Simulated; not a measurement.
The numbers below are computed, except where a source is named.
Eu4+, 59 electrons, occupied as [Kr] 4d10 4f5.5 5s2 5p5.5 (fractional occupations, a model configuration). Level of theory: non-relativistic Kohn-Sham, PBE, spin-unpolarised, spherical densities, point nucleus; relativity is left out, which matters for an element this heavy (a radial shooting solver on a logarithmic mesh with Libxc functionals).

Local quantities along the radius. ELF = 1/(1 + alpha^2) is the electron localisation function; alpha = (tau - tau_W)/tau_unif compares the Pauli kinetic energy density with that of the uniform gas.

```
   r/bohr * ELF (the largest magnitude, 1, reaches the edge; | marks zero)
0.0007966 |                                                      *
0.0009127 |                                                      *
 0.001054 |                                                      *
 0.001208 |                                                      *
 0.001384 |                                                      *
 0.001598 |                                                      *
 0.001831 |                                                      *
 0.002097 |                                                      *
 0.002403 |                                                      *
 0.002775 |                                                      *
 0.003179 |                                                      *
 0.003642 |                                                      *
 0.004207 |                                                      *
 0.004819 |                                                      *
 0.005521 |                                                      *
 0.006377 |                                                      *
 0.007306 |                                                      *
  0.00837 |                                                      *
 0.009589 |                                                      *
  0.01107 |                                                     *
  0.01269 |                                                     *
  0.01454 |                                                    *
  0.01679 |                                                 *
  0.01923 |                                             *
  0.02204 |                                       *
  0.02545 |                             *
  0.02916 |                      *
   0.0334 |                 *
  0.03827 |                 *
   0.0442 |                     *
  0.05063 |                            *
  0.05801 |                                   *
    0.067 |                                       *
  0.07676 |                                       *
  0.08794 |                                   *
   0.1016 |                            *
   0.1164 |                     *
   0.1333 |                   *
   0.1527 |                       *
   0.1764 |                               *
   0.2021 |                                      *
   0.2315 |                                        *
   0.2674 |                                   *
   0.3063 |                      *
   0.3509 |            *
   0.4053 |              *
   0.4643 |                           *
    0.532 |                                      *
   0.6095 |                                        *
   0.7039 |                                   *
   0.8064 |                          *
   0.9239 |                *
    1.067 |              *
    1.222 |                     *
    1.401 |                                *
    1.617 |                                      *
    1.853 |                                      *
    2.123 |                                *
    2.432 |                     *
    2.809 |        *
    3.218 | *
    3.687 *
    4.258 *
    4.879 *
```

On this mesh the ELF has minima near r = 0.038, 0.13, 0.35, 1.1 bohr, which separate the shells, and maxima near 0.077 (0.72), 0.23 (0.74), 0.61 (0.74), 1.6 (0.71).

The run behind this needed 0.1 s (wall time) on one thread of Arm Neoverse V2. The host was shared with other jobs.
